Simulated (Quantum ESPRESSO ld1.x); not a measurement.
Species: No II. Configuration: [Rn] 5f14 6d1 (not the ground configuration).

Calculated with ld1.x of Quantum ESPRESSO 7.5: scalar-relativistic Kohn-Sham, LDA (Slater exchange, VWN5 correlation), spin-polarised, spherical densities, point nucleus; open shells are filled with parallel spins first.

Energy parts (eV):
total: -995243.3
kinetic: 1238256.5
electron-nucleus: -2582720.0
Hartree: 364317.3
exchange-correlation: -15097.1

Orbitals (lengths in bohr, moments of r in powers of bohr; <r^-3> diverges for s and p1/2; r(max) is where P^2 peaks; r(90%) holds 90 % of the orbital's charge):
orbital  occ.  eigenvalue (eV)  r(90%)    r(max)  <r^-3>
1s down     1          -150372  0.0217  0.006602       -
1s up       1          -150372  0.0217  0.006602       -
2s up       1         -29300.9  0.0764   0.04074       -
2s down     1         -29300.9  0.0764   0.04074       -
2p up       3         -23254.9  0.0770   0.03614   74790
2p down     3         -23254.9  0.0770   0.03614   74790
3s down     1         -7632.61   0.185    0.1164       -
3s up       1         -7632.60   0.185    0.1164       -
3p down     3         -5995.47   0.199    0.1222   18910
3p up       3         -5995.47   0.199    0.1222   18910
3d up       5         -4813.36   0.188    0.1004    1885
3d down     5         -4813.36   0.188    0.1004    1885
4s up       1         -2057.04   0.386    0.2581       -
4s down     1         -2057.04   0.386    0.2581       -
4p up       3         -1525.68   0.427    0.2817    5248
4p down     3         -1525.68   0.427    0.2817    5248
4d up       5         -1075.50   0.451    0.2841   486.0
4d down     5         -1075.50   0.451    0.2841   486.0
4f up       7         -625.737   0.451    0.2419   112.7
4f down     7         -625.735   0.451    0.2419   112.7
5s up       1         -480.462   0.766    0.5224       -
5s down     1         -480.460   0.766    0.5224       -
5p down     3         -308.622   0.882    0.5882    1387
5p up       3         -308.620   0.882    0.5882    1387
5d down     5         -152.822    1.04    0.6544   108.2
5d up       5         -152.821    1.04    0.6544   108.1
6s up       1         -70.6698    1.72     1.093       -
6s down     1         -70.5674    1.71     1.093       -
6p up       3         -32.3135    2.29     1.353   194.3
6p down     3         -32.0553    2.28     1.351   196.2
5f up       7         -12.2863    1.72    0.7855   13.12
5f down     7         -12.2077    1.70    0.7852   13.20
6d up       1          -6.0956    4.96     2.264   3.890
6d down     0          -5.5297    5.08     2.232   3.944

The highest occupied level is 6d up at -6.096 eV. Summed over all electrons, <r^2> = 63.65 bohr^2, which gives a Langevin (diamagnetic) susceptibility term of -50.4 x 10^-6 cm^3/mol. The density falls to 0.001 e/bohr^3 at r = 4.07 bohr.

Run on one thread of a shared host, so times are rough (Intel(R) Xeon(R) Processor @ 2.60GHz): 0.92 s of CPU time, 1.2 s wall, 34 iterations on 2155 mesh points.
